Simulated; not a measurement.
Results of a calculation; reference values are marked as such.
Sn V, 46 electrons, occupied as [Kr] 4d9.75 5s0.25 (fractional occupations, a model configuration). Level of theory: scalar-relativistic Kohn-Sham, RPBE, spin-polarised, spherical densities, finite nucleus; open shells are filled with parallel spins first (spin-orbit coupling, left out, can overturn this in heavy ions); Fermi nuclear charge, rms radius 4.6519 fm (a radial shooting solver on a logarithmic mesh with Libxc functionals).

Normalised radial functions P(r) = r R(r), r in bohr:

r,4s up,4p down,5s up
0.00463,0.1881,0.0147,0.0739
0.005348,0.2065,0.0189,0.0811
0.006127,0.2241,0.0239,0.0880
0.007075,0.2423,0.0307,0.0952
0.008106,0.2586,0.0386,0.1016
0.009287,0.2730,0.0486,0.1073
0.01073,0.2851,0.0616,0.1120
0.01229,0.2921,0.0767,0.1147
0.01419,0.2932,0.0963,0.1151
0.01626,0.2864,0.1185,0.1124
0.01863,0.2700,0.1448,0.1060
0.02151,0.2402,0.1773,0.0942
0.02465,0.1985,0.2125,0.0778
0.02846,0.1386,0.2538,0.0542
0.03261,0.0668,0.2957,0.0259
0.03736,-0.0186,0.3386,-0.0077
0.04315,-0.1206,0.3818,-0.0478
0.04943,-0.2223,0.4165,-0.0878
0.05709,-0.3264,0.4408,-0.1286
0.06541,-0.4101,0.4454,-0.1612
0.07494,-0.4661,0.4252,-0.1829
0.08654,-0.4801,0.3694,-0.1877
0.09915,-0.4378,0.2793,-0.1702
0.1136,-0.3337,0.1517,-0.1282
0.1312,-0.1575,-0.0196,-0.0578
0.1503,0.0580,-0.2031,0.0278
0.1736,0.3089,-0.3984,0.1264
0.1989,0.5275,-0.5557,0.2107
0.2278,0.6825,-0.6558,0.2676
0.2631,0.7303,-0.6675,0.2787
0.3015,0.6353,-0.5695,0.2311
0.3482,0.3816,-0.3467,0.1188
0.3989,0.0255,-0.0428,-0.0310
0.457,-0.3878,0.3127,-0.1954
0.5278,-0.8075,0.6868,-0.3449
0.6046,-1.1134,0.9801,-0.4245
0.6983,-1.2834,1.1752,-0.4124
0.8,-1.2814,1.2262,-0.3005
0.9166,-1.1441,1.1536,-0.1047
1.059,-0.9068,0.9766,0.1578
1.213,-0.6562,0.7607,0.4122
1.401,-0.4164,0.5289,0.6394
1.605,-0.2421,0.3401,0.7785
1.838,-0.1250,0.1975,0.8262
2.123,-0.0538,0.0985,0.7800
2.432,-0.0209,0.0451,0.6659
2.809,-0.0064,0.0168,0.5038
3.218,-0.0017,0.0056,0.3439
3.687,-0.0004,0.0015,0.2059
4.258,-0.0001,0.0003,0.1022
4.879,0.0000,0.0001,0.0448
5.634,0.0000,0.0000,0.0154
6.455,0.0000,0.0000,0.0046

4s up: eigenvalue -178.03 eV, 3 radial nodes at r = 0.0363, 0.145, 0.402 bohr, <r> = 0.817 bohr, 90 % of the charge inside 1.18 bohr. 4p down: eigenvalue -133.40 eV, 2 radial nodes at r = 0.129, 0.406 bohr, <r> = 0.882 bohr, 90 % of the charge inside 1.29 bohr. 5s up: eigenvalue -46.969 eV, 4 radial nodes at r = 0.0363, 0.144, 0.389, 0.973 bohr, <r> = 2.04 bohr, 90 % of the charge inside 2.92 bohr.

The calculation behind this needed 0.19 s on one thread (processor not recorded).
